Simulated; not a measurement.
Calculation: frozen-core CCSD(T)/aug-cc-pVDZ // B3LYP-D3(BJ)/def2-TZVPD.

Input:
```yaml
crystal:
  periodic: [false, false, false]
  atoms:
    - { symbol: O, position_ang: [-3.32527, -0.541868, 0.301681] }
    - { symbol: C, position_ang: [-2.116874, -0.329593, 0.162259] }
    - { symbol: Al, position_ang: [-0.538376, -0.437328, 1.369611] }
    - { symbol: Si, position_ang: [1.528526, 0.202558, 0.122059] }
    - { symbol: H, position_ang: [-1.774799, 0.004607, -0.866169] }
    - { symbol: H, position_ang: [2.604976, -0.848344, 0.070809] }
    - { symbol: H, position_ang: [2.281993, 1.382603, 0.674991] }
    - { symbol: H, position_ang: [1.339824, 0.567366, -1.325716] }
basis:
  gaussian: { orbitals: aug-cc-pVDZ }
correlation:
  method: ccsd_t
total_charge: -1
magnetization:
  spin_polarized: true
  initial_magnetization: 2
```

Output:

```
Functional definition: HF
1344 factors; integrals over basis functions are off by at most 8.5e-4 eV
mean field evaluation 1: about -17572.5192 eV, gradient 1.4e1 eV
mean field evaluation 2: about -17572.5204 eV, gradient 1.4e1 eV
mean field evaluation 4: about -17574.8124 eV, gradient 4.1e0 eV
mean field evaluation 8: about -17575.4742 eV, gradient 5.6e-1 eV
mean field evaluation 16: about -17575.4951 eV, gradient 2.8e-6 eV
mean field evaluation 32: about -17575.3627 eV, gradient 1.1e0 eV
mean field evaluation 64: about -17573.4463 eV, gradient 2.1e0 eV
mean field -17575.49509901 eV, -645.8875317903 hartree, gradient 2.8e-6 eV, S^2 2.043015; 4 other end points of the search recorded, 0 dependent functions left out
12 core orbitals not correlated
reference -17575.49509901 eV, -645.8875317903 hartree; 12, 10 occupied and 112, 114 virtual orbitals, 1344 factors
second order -13.38656907 eV of doubles, -0.00000000 eV of singles
cycle   1  -13.99065332 eV  change   -6.0e-1 eV  update   1.3e-1
cycle   2  -14.51892441 eV  change   -5.3e-1 eV  update   4.8e-2
cycle   3  -14.69838694 eV  change   -1.8e-1 eV  update   3.2e-2
cycle   4  -14.70637337 eV  change   -8.0e-3 eV  update   1.5e-2
cycle   5  -14.70622298 eV  change    1.5e-4 eV  update   8.8e-3
cycle   6  -14.70958248 eV  change   -3.4e-3 eV  update   4.2e-3
cycle   7  -14.71090361 eV  change   -1.3e-3 eV  update   2.8e-3
cycle   8  -14.71135054 eV  change   -4.5e-4 eV  update   1.5e-3
cycle   9  -14.71189322 eV  change   -5.4e-4 eV  update   8.5e-4
cycle  10  -14.71189869 eV  change   -5.5e-6 eV  update   4.2e-4
cycle  11  -14.71166067 eV  change    2.4e-4 eV  update   2.0e-4
cycle  12  -14.71168175 eV  change   -2.1e-5 eV  update   9.7e-5
cycle  13  -14.71170568 eV  change   -2.4e-5 eV  update   4.1e-5
cycle  14  -14.71171158 eV  change   -5.9e-6 eV  update   1.9e-5
cycle  15  -14.71173347 eV  change   -2.2e-5 eV  update   9.5e-6
cycle  16  -14.71174051 eV  change   -7.0e-6 eV  update   4.7e-6
perturbative correction -0.59600452 eV, -0.0219027621 hartree
Total energy: -17590.80284404 eV, -646.4500810440 hartree
```
